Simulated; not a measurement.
Input (wB97X/def2-TZVPD):

Input:
```yaml
crystal:
  periodic: [false, false, false]
  atoms:
    - {symbol: W, position_ang: [-0.03715064, -0.06264875, -0.05076044]}
    - {symbol: O, position_ang: [1.65437362, -0.15395893, -0.54203499]}
    - {symbol: O, position_ang: [-0.40034534, -0.64888629, 1.57261805]}
    - {symbol: O, position_ang: [-0.91038481, 1.38234614, -0.56104901]}
basis:
  gaussian:
    orbitals: def2-TZVPD
hamiltonian:
  xc: {name: wB97X}
```

End of the output:

```
WARN dft: RAYON_NUM_THREADS=1 ignored (pool sized by the plan → 1); use --threads N
Functional definition: wB97X
integrals: 0.10 GiB planned
938 factors; their error is unknown
integrals: 0.14 GiB planned
236 factors; integrals over basis functions are off by at most 1.8e-5 eV
mean field: 0.81 GiB planned
mean field evaluation 1: about -7944.6364 eV, gradient 1.2e2 eV
mean field evaluation 2: about -7779.6882 eV, gradient 3.1e2 eV
mean field evaluation 4: about -7969.3270 eV, gradient 6.0e0 eV
mean field evaluation 8: about -7969.4189 eV, gradient 1.7e-1 eV
mean field evaluation 16: about -7969.4390 eV, gradient 1.3e-3 eV
mean field -7969.43896485 eV, -292.8714800784 hartree, gradient 7.2e-5 eV, S^2 0.000000; 0 other end points of the search recorded, 0 dependent functions left out
reference -7969.43891629 eV, -292.8714782940 hartree; 19, 19 occupied and 144, 144 virtual orbitals, 938 factors
Total energy: -7969.43891629 eV, -292.8714782940 hartree
```
